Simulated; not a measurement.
PBE against PBE0 for C2H10OSi2 (SMILES C[SiH2][Si@@H](C)O), multiplicity 1. Each level is taken at its own relaxed geometries (where no basis is named, def2-TZVP; DFT functionals carry a dispersion term only where D3 is named).

The structure compared is the lowest at PBE0 among those that both levels reach and that pass the checks made (modes over 15 cm⁻¹, clear bonding, no singlet with degenerate open orbitals and, where defined, T1 under 0.022 for singlets or 0.03 for open shells and <S²> within 0.1 of the pure value). Its geometry at PBE0:

```xyz
15

C      1.9592     0.9715     0.6024
Si     0.9254     0.6683    -0.9390
Si    -1.1910    -0.2462    -0.4636
C     -1.0912    -1.7934     0.5707
O     -2.1190     0.8204     0.4098
H      2.9165     1.4300     0.3452
H      2.1620     0.0339     1.1249
H      1.4373     1.6366     1.2940
H      0.7324     1.9589    -1.6682
H      1.6575    -0.2433    -1.8683
H     -1.8633    -0.5608    -1.7634
H     -0.6026    -1.5961     1.5276
H     -0.5248    -2.5696     0.0497
H     -2.0935    -2.1789     0.7728
H     -2.3050     1.6687     0.0055
```
Charge 0, spin multiplicity 1.

```
quantity                                                                                                                        PBE   PBE0  PBE − PBE0
----------------------------------------------------------------------------------------------------------------------------  -----  -----  ----------
C[SiH2][Si@H](C)O (C1) above C[SiH2][Si@@H](C)O (C1) [another conformation, H–O–Si–Si torsions 171° against 60°] (kcal/mol)     0.5    0.3        +0.2
C[SiH2][Si@@H](C)O (C1) above C[SiH2][Si@@H](C)O (C1) [another conformation, C–Si–Si–C torsions 173° against 54°] (kcal/mol)    0.3    0.3         0.0
mean C–H bond (Å)                                                                                                             1.099  1.092      +0.007
mean C–Si bond (Å)                                                                                                            1.884  1.872      +0.012
mean O–H bond (Å)                                                                                                             0.969  0.958      +0.011
mean O–Si bond (Å)                                                                                                            1.681  1.662      +0.020
mean Si–H bond (Å)                                                                                                            1.505  1.495      +0.010
mean Si–Si bond (Å)                                                                                                           2.363  2.354      +0.009
highest mode (cm⁻¹)                                                                                                            3762   3924        -162
harmonic zero-point energy (kcal/mol)                                                                                         69.14  71.26       -2.12
```

Energy differences are electronic, without zero-point terms. The ab initio and DFT runs are restricted. Only some starts were tried; other isomers or loose complexes may lie lower. Modes are matched by rank, not by symmetry. 

PBE0 is itself an approximate functional, so these are differences between two approximations. Differences are taken before rounding.
Bonds are judged by distance (1.2 times the sum of covalent radii, 1.32 for bridging hydrogen, 1.5 where pieces are held stiffly; atoms across a flat four-ring of two O, N, S or halogen bridges, and doubly bridged s-block atoms, are not joined).
